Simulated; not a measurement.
Reactions of C₂H₈O₃Si₂, SMILES `C=C[SiH](O)[SiH](O)O`.

Program: an electronic-structure code. Geometries: PBE0-D4/def2-TZVP. ΔE: electronic, gas phase. CCSD(T)/CBS is the MP2 limit (def2-TZVPP, def2-QZVPP) plus CCSD(T) − MP2 in def2-TZVPP, frozen cores. This one scheme is used for every species. Functionals use def2-TZVPP. B3LYP here is the variant with VWN-RPA as its local correlation; programs differ in this. Open shells (•) are unrestricted, without spin–orbit coupling. For Ge outer-core shells are correlated without core-valence functions, which leaves a few kJ/mol of doubt a bond. Scalar relativity is left out up to krypton. Each species was taken in one conformer, which may not be the lowest.

```
                                                                                               reaction  r2SCAN-D4 (kcal/mol)  HF/CBS(def2) (kcal/mol)  ωB97M-V (kcal/mol)  B3LYP-D4 (kcal/mol)
                                                       `C=C[SiH](O)[SiH](O)O` → `C=C[SiH2]O` + `O[Si]O`                  30.5                     22.9                24.4                 26.6
`C=C[SiH](O)[SiH](O)O` + `[OH][GeH2][CH2][SiH](O)Cl` → `O[SiH](O)C[SiH](O)Cl` + `C=C[SiH](O)[GeH2][OH]`                 -13.9                    -11.1               -14.4                -13.2
                                             `C=C[SiH](O)[SiH](O)O` + H₂O → `C=C[SiH](O)O` + `O[SiH2]O`                 -31.6                    -39.7               -32.8                -30.6
                                               `C=C[SiH](O)[SiH](O)O` + H₂ → `C=C[SiH](O)[SiH2]O` + H₂O                  23.4                     19.6                23.0                 22.8
                               `C=C[SiH](O)[SiH](O)O` + `O[SiH2]F` → `O[SiH](O)O[SiH2]F` + `C=C[SiH2]O`                 -35.8                    -46.0               -36.7                -35.5
                                        `C=C[SiH](O)[SiH](O)O` + H–F → `C=C[Si@@H](O)[Si@@H](O)F` + H₂O                 -10.9                    -13.3                -9.9                -10.3
                                         `C=C[SiH](O)[SiH](O)O` + CH₄ → `C[SiH](O)[SiH](O)O` + ethylene                   2.3                      0.8                 2.0                  2.9
                       `C=C[SiH](O)[SiH](O)O` + `O[Si](O)(F)F` → `O[SiH](O)O[Si](O)(F)F` + `C=C[SiH2]O`                 -38.0                    -46.4               -39.1                -37.9
                               `C=C[SiH](O)[SiH](O)O` + `O[SiH2]S` → `C=C[SiH](O)S[SiH2]O` + `O[SiH2]O`                 -23.8                    -23.6               -24.5                -22.5
                                                     `C=C[SiH](O)[SiH](O)O` → `C=C[SiH]O`• + `O[SiH]O`•                  71.5                     56.1                81.0                 75.1
```

Task: Give the CCSD(T)/CBS values in the same order. (Best estimate.)

Result: The calculation gave: 27.6, -12.5, -31.3, 21.9, -36.6, -9.9, 2.2, -38.6, -24.1, 81.0 kcal/mol.

Largest T1 diagnostic: 0.027, for `C=C[SiH]O`•, so its coupled-cluster energy is less sure.

Wall times of runs on species here (2 to 15 atoms): PBE0-D4/def2-TZVPP single point (24 runs), 0.05 to 9.5 s each on 2 to 4 threads, plus one NVIDIA H100 GPU for 9 of the runs; B3LYP-D4/def2-TZVPP single point (24 runs), 0.1 to 17 s each on 2 to 4 threads, plus one NVIDIA H100 GPU for 9 of the runs; r2SCAN-D4/def2-TZVPP single point (24 runs), 0.2 to 12 s each on 2 to 4 threads, plus one NVIDIA H100 GPU for 9 of the runs; wB97M-V/def2-TZVPP single point (24 runs), 0.15 to 23 s each on 2 to 4 threads, plus one NVIDIA H100 GPU for 9 of the runs; CCSD(T)/def2-TZVPP single point (24 runs), 0.1 s to 16 min each on 2 to 4 threads, plus one NVIDIA H100 GPU for 9 of the runs; PBE0-D4/def2-TZVP vibrational analysis (15 runs), 0.15 s to 4 min each on 2 to 4 threads. They ran on various AMD EPYC and Arm Neoverse processors (where recorded). Some hosts and some GPUs were shared with other jobs. The program was a development build.
